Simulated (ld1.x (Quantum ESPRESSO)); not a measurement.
## How hard is this americium TM potential?

* Element: americium (Am)
* Generator: ld1.x (Quantum ESPRESSO) 7.5
* Type: norm-conserving Troullier–Martins (Kleinman–Bylander form)
* Functional: LDA (PZ)
* Relativity: scalar-relativistic
* Frozen core: [Xe] 4f14 5d10 6s2
* Valence charge: 15
* Reference configuration: 5f7 6p6 6d0 7s1 7p0 (charge +1)
* Partial waves: 7s (bound): rc 3.00 bohr; 6p (bound): rc 2.35 bohr; 6d (bound, empty): rc 2.50 bohr; 5f (bound): rc 1.70 bohr
* Local potential: the f channel
* Core correction: Bessel-smoothed model core inside 1.65 bohr

The pseudo-atom Hamiltonian at the reference potential is diagonalised in spherical Bessel functions j_l(qr) that vanish at 20 bohr, with q² up to the cutoff. All-electron valence levels (Ry): 7s -0.6863, 6p -2.1631, 7p -0.3835, 6d -0.5148, 5f -0.6640.

Q: How do the lowest levels (Ry) of each channel move with the cutoff, and are there ghosts?

A:

| cutoff (Ry) | s #1 | s #2 | s #3 | p #1 | p #2 | p #3 | d #1 | d #2 | d #3 | f #1 | f #2 | Σ f·Δε (mRy) |
| --- | --- | --- | --- | --- | --- | --- | --- | --- | --- | --- | --- | --- |
| 8 | -15.5610 | -0.6851 | -0.2051 | -2.1437 | -0.3841 | -0.1228 | -0.5079 | -0.1348 | -0.0195 | -0.0772 | 0.0114 | 4225.3 |
| 18 | -23.6769 | -0.7003 | -0.6861 | -2.1599 | -0.3912 | -0.1253 | -0.5147 | -0.1362 | -0.0209 | -0.0791 | 0.0071 | 4113.9 |
| 35 | -26.5949 | -4.3622 | -0.6863 | -2.3491 | -2.1608 | -0.3786 | -0.5148 | -0.1363 | -0.0210 | -0.0957 | -0.0256 | 3992.5 |
| 60 | -27.0333 | -6.6099 | -0.6863 | -5.8952 | -2.1631 | -0.3835 | -0.5148 | -0.2118 | -0.1323 | -0.5048 | -0.0710 | 1114.2 |
| 100 | -27.0381 | -6.8693 | -0.6863 | -6.3991 | -2.1631 | -0.3840 | -0.7188 | -0.5148 | -0.1356 | -0.6628 | -0.0723 | 8.3 |
| 160 | -27.0398 | -6.8712 | -0.6863 | -6.4009 | -2.1631 | -0.3840 | -0.7227 | -0.5148 | -0.1357 | -0.6640 | -0.0723 | 0.4 |
| 400 | -27.0399 | -6.8715 | -0.6863 | -6.4014 | -2.1631 | -0.3840 | -0.7230 | -0.5148 | -0.1357 | -0.6640 | -0.0723 | 0.0 |

Result: ghost states, extra bound levels that the all-electron valence spectrum of the same l lacks: s at -367.9 eV, s at -93.5 eV, p at -87.1 eV, d at -9.8 eV (a true bound ghost makes a file unfit for plane-wave use); 10 mRy is reached at 100 Ry and 1 mRy at 120 Ry.

2 of 9 tests not solved or not reliable.

Time and hardware: the calculation behind this took 5.3 s (wall time) on one thread (processor not recorded).
